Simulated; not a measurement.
All-electron atom: No78+ in [Ar] 3d6. All-electron calculation, scalar-relativistic Kohn-Sham, PBE, spin-polarised, spherical densities, finite nucleus; open shells are filled with parallel spins first (spin-orbit coupling, left out, can overturn this in heavy ions); Fermi nuclear charge, rms radius 5.9 fm (estimated from 0.836 A^(1/3) + 0.57 fm). Program: a radial shooting solver on a logarithmic mesh with Libxc functionals.

Radial electron density D(r) = 4 pi r^2 rho(r):

```
   r/bohr * D(r) (the largest magnitude, 196, reaches the edge; | marks zero)
0.0008425 |        *
0.0009349 |         *
 0.001046 |          *
  0.00116 |            *
 0.001287 |             *
  0.00144 |               *
 0.001598 |                 *
 0.001787 |                   *
 0.001983 |                     *
   0.0022 |                       *
 0.002461 |                          *
 0.002731 |                            *
  0.00303 |                              *
 0.003389 |                                 *
 0.003761 |                                   *
 0.004207 |                                     *
 0.004668 |                                       *
 0.005179 |                                        *
 0.005793 |                                         *
 0.006428 |                                          *
  0.00719 |                                          *
 0.007978 |                                         *
 0.008852 |                                        *
 0.009901 |                                       *
  0.01099 |                                      *
  0.01219 |                                     *
  0.01363 |                                    *
  0.01513 |                                   *
  0.01692 |                                    *
  0.01878 |                                      *
  0.02083 |                                        *
   0.0233 |                                            *
  0.02586 |                                               *
  0.02869 |                                                   *
  0.03209 |                                                     *
  0.03561 |                                                      *
  0.03983 |                                                     *
   0.0442 |                                                  *
  0.04904 |                                             *
  0.05485 |                                        *
  0.06086 |                                    *
  0.06808 |                                 *
  0.07554 |                                 *
  0.08382 |                                  *
  0.09375 |                                    *
    0.104 |                                      *
   0.1154 |                                     *
   0.1291 |                                 *
   0.1433 |                           *
   0.1602 |                   *
   0.1778 |             *
   0.1973 |       *
   0.2207 |   *
   0.2448 | *
   0.2717 |*
   0.3039 *
   0.3372 *
   0.3771 *
   0.4185 *
```

D(r) has 3 maxima, at r = 0.00685, 0.0353, 0.106 bohr, and minima at 0.0149, 0.0726 bohr, inside which lie 1.83, 10.91 electrons.

Timing: the calculation behind this needed 0.12 s on one thread (processor not recorded).
